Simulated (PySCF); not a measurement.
Geometry:
```
atom   x (Å)   y (Å)   z (Å)
 Ga1   0.003  -0.003  -0.413
  N2  -0.029   0.007   1.770
  H3   0.156  -0.924   2.141
  H4  -0.936   0.308   2.125
  H5   0.677   0.638   2.148
  C6   1.989  -0.031  -0.668
  C7   2.699  -1.227  -0.040
  H8   2.421   0.913  -0.287
  H9   2.186  -0.013  -1.755
 H10   3.791  -1.222  -0.204
 H11   2.553  -1.272   1.055
 H12   2.320  -2.182  -0.441
 C13  -0.962   1.725  -0.719
 C14  -0.298   2.948  -0.093
 H15  -2.003   1.630  -0.359
 H16  -1.052   1.872  -1.810
 H17  -0.849   3.887  -0.280
 H18  -0.206   2.859   1.005
 H19   0.725   3.097  -0.477
 C20  -1.012  -1.704  -0.704
 C21  -2.416  -1.719  -0.104
 H22  -0.423  -2.557  -0.320
 H23  -1.075  -1.872  -1.794
 H24  -2.960  -2.662  -0.291
 H25  -2.402  -1.585   0.993
 H26  -3.039  -0.904  -0.508
```

Geometry: PBE0-D3(BJ)/def2-SVP; GIAO absolute shieldings from PySCF, gas phase, non-relativistic, averaged over equivalent atoms.

At PBE0/pcSseg-1 (pcSseg-2 on Ga) (272 basis functions):
```tsv
atoms	σ (ppm)
Ga1	1343.7
N2	242.6
H3/H4/H5	29.84
H10/H11/H12/H17/H18/H19/H24/H25/H26	30.25
H8/H9/H15/H16/H22/H23	31.14
C7/C14/C21	171.1
C6/C13/C20	183.4
```

Question: Estimate the result of repeating the calculation with B3LYP/pcSseg-1 (pcSseg-2 on Ga).

Answer: 
```json
{"atoms": "Ga1", "σ at B3LYP/pcSseg-1 (pcSseg-2 on Ga)": "1312.1", "change": "-31.6"}
{"atoms": "N2", "σ at B3LYP/pcSseg-1 (pcSseg-2 on Ga)": "237.9", "change": "-4.7"}
{"atoms": "H3/H4/H5", "σ at B3LYP/pcSseg-1 (pcSseg-2 on Ga)": "29.92", "change": "+0.08"}
{"atoms": "H10/H11/H12/H17/H18/H19/H24/H25/H26", "σ at B3LYP/pcSseg-1 (pcSseg-2 on Ga)": "30.32", "change": "+0.07"}
{"atoms": "H8/H9/H15/H16/H22/H23", "σ at B3LYP/pcSseg-1 (pcSseg-2 on Ga)": "31.21", "change": "+0.07"}
{"atoms": "C7/C14/C21", "σ at B3LYP/pcSseg-1 (pcSseg-2 on Ga)": "165.1", "change": "-6.0"}
{"atoms": "C6/C13/C20", "σ at B3LYP/pcSseg-1 (pcSseg-2 on Ga)": "176.6", "change": "-6.8"}
```

The largest change is at Ga1 (Ga bonded to 3 C, N). Cost: 272 basis functions.

Relativistic effects, spin–orbit coupling among them, are left out; they matter for Ga and for the light atoms bonded to it.

Wall time of the runs with 26 atoms in the input: B3LYP/pcSseg-1 Ga:pcSseg-2 NMR shielding, 49 s; PBE0/pcSseg-1 Ga:pcSseg-2 NMR shielding, 1.7 min. They ran on 2 threads of Intel Xeon Platinum 8259CL. The times give a sense of scale, and aren't a controlled comparison. The hosts were shared, so the times are rough.
